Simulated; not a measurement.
Values are calculated unless marked as measured or tabulated.
Question: These are the eigenvalues of the occupied orbitals of an atom or ion with whole-number occupations (Ry). Code: a radial shooting solver on a logarithmic mesh with Libxc functionals. Model: non-relativistic Kohn-Sham, TPSS, spin-polarised, spherical densities, point nucleus; meta-GGA in the generalised Kohn-Sham scheme.

1s up: -7896.685
1s down: -7896.685
2s up: -1378.386
2s down: -1378.384
2p up: -1334.732
2p down: -1334.731
3s up: -351.1215
3s down: -351.0455
3p up: -329.6759
3p down: -329.6067
3d up: -289.7515
3d down: -289.7009
4s up: -90.20572
4s down: -90.18706
4p up: -80.18392
4p down: -80.16093
4d up: -61.52264
4d down: -61.48820
4f up: -35.63133
4f down: -35.56779
5s up: -19.92596
5s down: -19.67020
5p up: -15.98546
5p down: -15.70689
5d up: -9.07166
5d down: -8.74899
6s up: -3.14969
6s down: -2.92797
6p up: -2.06614
6p down: -1.88817
5f up: -1.20878
7s up: -0.57278

Which element is it, and in what charge state? The configuration may be excited. Open shells, if any, are filled with parallel spins first.

Answer: Z = 95, americium, charge +1: Am+ in [Rn] 5f7 7s1. The list shows which subshells hold electrons but not how many an open one holds; the 1s level, -3948.3 hartree, gives Z - s = 88.9 by -(Z - s)^2/2, which with screening narrows Z to a few neighbours, and the depths of the outer levels then fix element, charge and occupations together.

Timing: the calculation behind this took 0.37 s of wall time on one thread (processor not recorded).
